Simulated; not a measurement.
Reactions of GaH4NSe (`[NH2][GaH][SeH]`).

Isolated molecules relaxed with PBE0-D4/def2-TZVP; ΔE leaves out vibrations. CBS: MP2 limit from def2 TZ/QZ plus the TZ coupled-cluster correction, frozen cores. This one scheme is used for every species. DFT in def2-TZVPP. For Ga, Se outer-core shells are correlated without core-valence functions, which leaves a few kJ/mol of doubt a bond. Scalar relativity is left out up to krypton. One conformer a species, not always the lowest.

| reaction | ωB97M-V (kJ/mol) | MP2/CBS(def2) (kJ/mol) | HF/CBS(def2) (kJ/mol) |
| --- | --- | --- | --- |
| `[NH2][GaH][SeH]` + `O[SiH2]O` → `[NH2][GaH][O][SiH2]O` + H₂Se | 24 | 28 | 22 |
| `[NH2][GaH][SeH]` + `[CH3][Ga]([CH3])[F]` → `[CH3][GaH][NH2]` + `[CH3][Ga]([F])[SeH]` | 2 | 2 | 4 |
| `[NH2][GaH][SeH]` + H₂O → `[NH2][GaH][OH]` + H₂Se | 47 | 54 | 43 |
| `[NH2][GaH][SeH]` + H₂ → `[GaH2][SeH]` + NH₃ | 20 | 35 | 6 |
| `[NH2][GaH][SeH]` + H₂ → `[NH2][GaH2]` + H₂Se | 83 | 100 | 73 |
| `[NH2][GaH][SeH]` + `O=C[SiH2][SiH2]F` → `[NH2][GaH][SiH2]C=O` + `F[SiH2][SeH]` | 10 | 9 | 25 |
| `[NH2][GaH][SeH]` + `CO[SiH]([SiH3])Cl` → `[GaH2][SeH]` + `CO[Si](N)([SiH3])Cl` | -32 | -22 | -27 |
| `[NH2][GaH][SeH]` + `C#CN` → `NC#C[SeH]` + `[NH2][GaH2]` | 140 | 148 | 150 |
| `[NH2][GaH][SeH]` + `CC` → `C[CH2][GaH][SeH]` + NH₃ | 57 | 55 | 76 |
| `[NH2][GaH][SeH]` + `CC(=N)Cl` → `N=C(Cl)[SeH]` + `[CH3][GaH][NH2]` | 148 | 143 | 174 |

(1) Give the CCSD(T)/CBS values in the same order. (An estimate is asked.)

Largest T1 diagnostic: 0.016, for `[NH2][GaH][SiH2]C=O`.

## Answers

(1) Computed: 25, 2, 51, 27, 90, 11, -23, 148, 55, 146 kJ/mol.

Wall times of runs on species here (2 to 14 atoms): PBE0-D4/def2-TZVPP single point (24 runs), 0.05 to 5.5 s each on 2 to 4 threads, plus one NVIDIA H100 GPU for one of the runs; PBE0-D4/def2-TZVP vibrational analysis (19 runs), 0.15 s to 3.2 min each on 2 to 4 threads, plus one NVIDIA H100 GPU for one of the runs. They ran on various AMD EPYC and Arm Neoverse processors (where recorded). Some hosts and some GPUs were shared, so the times are rough. The program was a development build.
